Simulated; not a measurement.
The same path of CH₂FOSi (6 atoms, charge 0, multiplicity 2) was run twice with different band settings. The coordinate that changes most is the dihedral F4–Si2–O3–H6.

Method: UKS BHLYP-D4/6-31G*.

Relaxed end points:

```xyz
6
Properties=species:S:1:pos:R:3
C -0.713 0.967 -0.692
Si -0.119 -0.425 -0.077
O 1.080 -0.645 0.992
F -0.613 -1.882 -0.424
H -1.143 1.840 -1.121
H 1.509 0.145 1.321
```

```xyz
6
Properties=species:S:1:pos:R:3
C -0.803 1.024 -0.866
Si -0.101 -0.181 -0.012
O 1.100 -0.061 1.070
F -0.356 -1.730 -0.251
H -1.384 1.815 -1.274
H 1.543 -0.867 1.333
```

Common settings: climbing image yes; spring 5.0 eV/Å²; optimiser quadratic models (default); start path through a guess of the saddle point; force threshold 0.05 eV/Å; iteration limit 60; end points relaxed.

| run | movable images |
| --- | --- |
| 1 | 5 |
| 2 | 3 |

Task: What does each run give, and how far can it be trusted?

Result: Run 1: converged after 18 iterations, highest image 0.100 eV above the first end. A vibrational analysis at the climbing image gives one clearly imaginary mode, 283i cm⁻¹: a first-order saddle point.
Run 2: converged after 14 iterations, highest image 0.101 eV above the first end. Another band between the same ends (5 images) ends at a top of the same energy, where a vibrational analysis finds 1 clearly imaginary mode. So few images can step over the top or miss a turn of the path.

Wall-clock times: BHLYP-D4/6-31G* relaxation (2 runs, 6 atoms), 72 to 80 s each; BHLYP-D4/6-31G* vibrational analysis, 79 s; BHLYP-D4/6-31G* path search (2 runs, 6 atoms), 2.9 to 6 min each. They ran on one thread of Arm Neoverse V1. Each time covers all that its run computed. The hosts were shared, so the times are rough. The program was a development build.
